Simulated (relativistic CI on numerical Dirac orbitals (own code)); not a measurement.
## Slater and spin-orbit integrals, Mc¹³⁺

Calculated at this level of theory: Dirac-Coulomb-Breit CI, KLI orbitals optimised for each configuration, QED by a radiative potential, unscaled Slater integrals (own radial code, finite nucleus).

Slater integrals F^k, G^k are unscaled and averaged over j, outside the closed core [Xe] 4f14 5d10 5f14 6s2; ζ comes from projecting the Hamiltonian with its Breit term on Σ l·s of the shell.

- 6p⁶6d²: F^2(6d,6d) = 88552, F^4(6d,6d) = 61425, ζ(6d) = 22673 cm⁻¹; <r>(6d) = 1.223, <r^2>(6d) = 1.662 (bohr units).
- 6p⁶6d7s: ζ(6d) = 22949, G^2(6d,7s) = 41603 cm⁻¹; <r>(6d) = 1.221, <r^2>(6d) = 1.659, <r>(7s) = 1.566, <r^2>(7s) = 2.707 (bohr units).
- 6p⁶6d6f: ζ(6d) = 23036, F^2(6d,6f) = 70596, F^4(6d,6f) = 46661, G^1(6d,6f) = 78701, G^3(6d,6f) = 50481, G^5(6d,6f) = 37028, ζ(6f) = 2420.7 cm⁻¹; <r>(6d) = 1.221, <r^2>(6d) = 1.659, <r>(6f) = 1.563, <r^2>(6f) = 2.728 (bohr units).

(1) Give the Racah parameters of the d shell in 6p⁶6d².

Averages of the first 10 configurations, taken without configuration mixing, which lowers the lowest level and can move excited configurations by several eV; other configurations of the list can lie among them:

| Configuration | Parity | States | Average energy above the lowest level (eV) |
| --- | --- | --- | --- |
| 6p⁶6d² | even | 45 | 9.4 |
| 6p⁶6d7s | even | 20 | 35.3 |
| 6p⁶7s² | even | 1 | 62.9 |
| 6p⁶6d6f | odd | 140 | 77.3 |
| 6p⁵6d³ | odd | 720 | 96.4 |
| 6p⁶6d7p | odd | 60 | 67.1 |
| 6p⁶6f² | even | 91 | 146.5 |
| 6p⁶7s7p | odd | 12 | 93.5 |
| 6p⁶6f7s | odd | 28 | 104.4 |
| 6p⁶5g² | even | 153 | 170.0 |

Results:

(1) B = F²/49 − 5F⁴/441 = 1111 cm⁻¹ and C = 35F⁴/441 = 4875 cm⁻¹.

The run behind this needed 2.5 s of wall time on one thread of Intel Xeon Platinum 8375C (Ice Lake). The host was shared with other jobs, which can slow a run.
